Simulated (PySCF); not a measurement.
# Po²⁺: excitation energy

Po²⁺ [Xe] 4f14 5d10 6s2 6p2 (3P) → Po²⁺ [Xe] 4f14 5d10 6s1 6p3 (5S), as a difference of total energies. Computed with PySCF 2.14 in x2c-TZVPPall with one added diffuse shell each of s, p, d, f type (12s8p7d4f, 99 functions), with scalar relativity by spin-free X2C-1e. Correlated levels: valence and next inner shell: [Kr] 4d10 4f14 frozen. The calculations carry no spin-orbit coupling.

| method | excitation energy (eV) |
| --- | --- |
| UHF | 7.885 |
| MP2 (valence and next inner shell) | 9.674 |
| SCS-MP2 (valence and next inner shell) | 9.788 |
| CCSD (valence and next inner shell) | 9.380 |
| CCSD(T) (valence and next inner shell) | 9.440 |

Question: How much does correlation contribute at CCSD(T) (valence and next inner shell)?

Answer: 9.440 − (7.885) = 1.555 eV, measured against UHF.

Spin-orbit coupling is strong in these open shells (close to jj coupling). The scalar numbers leave it out and a first-order estimate fails, so it can dominate the gap to the real levels.
